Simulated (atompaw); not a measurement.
## PBEsol PAW (atompaw) dataset for Cd (Z = 48), non-relativistic all-electron reference.

| Property | Result |
| --- | --- |
| Element | cadmium (Cd) |
| Generator | atompaw 4.2.0.5 |
| Type | PAW |
| Functional | PBEsol |
| Relativity | non-relativistic |
| Frozen core | [Ar] 3d10 |
| Valence charge | 20 |
| Reference configuration | 4s2 4p6 4d10 5s0 5p0 (charge +2) |
| Partial waves | 4s (bound): rc 1.25 bohr; 5s (bound, empty): rc 1.65 bohr; 4p (bound): rc 1.15 bohr; 5p (bound, empty): rc 1.45 bohr; 4d (bound): rc 1.50 bohr; 4d channel at 0.85 Ry: rc 1.65 bohr |
| Local potential | troulliermartins scheme with l = 3 at 0 Ry, radius 1.25 bohr |
| Core correction | smooth core density matched at 1.15 bohr |
| Augmentation charge | gaussian compensation charge, radius 1.65 bohr; PAW radius 1.65 bohr; waves and projectors: custom rrkj gramschmidtortho |

All-electron outer shells of the reference configuration (PBEsol, non-relativistic, ld1.x):

```
shell  level (eV)  outermost node (bohr)  outermost maximum (bohr)
   3d     -417.55                      –                      0.27
   4s     -116.26                   0.44                      0.82
   4p      -83.50                   0.44                      0.85
   4d      -30.85                   0.42                      0.98
   5s      -20.17                   1.10                      2.23
   5p      -14.15                   1.20                      2.63
```

Task: Does the generator finish with these settings?

Result: No. atompaw 4.2.0.5 stopped with "atompaw: The overlap operator has at least one negative eigenvalue!": the overlap operator built from these waves and projectors is not positive definite.

Run time: the atompaw run behind this lasted 0.18 s of wall time on one thread (processor not recorded).
